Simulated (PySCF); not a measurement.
**Shifts of the heteroatoms**

Atom-mapped SMILES (the numbers label the heavy atoms): `[F:1][c:2]1[cH:3][cH:4][cH:5][n:6][c:7]1[F:8]` (H(Xn): hydrogen on atom n).

How the numbers were obtained: PBE0-D3(BJ)/def2-TZVP structure, GIAO B97-2/pcSseg-2 shieldings, in PySCF (no solvent model, no relativistic terms, one conformer).

Task: What are the 19F shifts?

Result: 
```
atoms    environment  σ (ppm)  δ (ppm)
   F8  aryl fluorine    262.5    -85.8
   F1  aryl fluorine    320.1   -140.5
```

Shieldings were converted by a linear fit to measured shifts: 19F (scatter 4.2 ppm rms, 5.7 ppm with the 8 outliers that the fit left out vs CFCl3, solution or neat liquid, with a term for F on sp3 carbon). Occasional misses reach two or three times the rms, and more in compound classes unlike the fitted ones.

On a 500 MHz spectrometer 19F resonates near 470.5 MHz, so 1 ppm is 470.5 Hz.

Task: Predict the 15N NMR data.

Result: 
| atoms | environment | σ (ppm) | δ (ppm) |
| --- | --- | --- | --- |
| N6 | pyridine-type ring nitrogen | -54.0 | -100.1 |

Shieldings were converted by a linear fit to measured shifts: 15N (scatter 6.4 ppm rms vs CH3NO2, solution or neat liquid). A few per cent of atoms miss by over 2 rms, more outside the fitted compound classes.

On a 500 MHz spectrometer 15N resonates near 50.7 MHz, so 1 ppm is 50.7 Hz.

Run time: the B97-2/pcSseg-2 NMR shielding run behind this (11 atoms in its input) took 79 s on one thread of Arm Neoverse N1, with a peak memory of 1.4 GiB. The host was shared, so the time is rough.
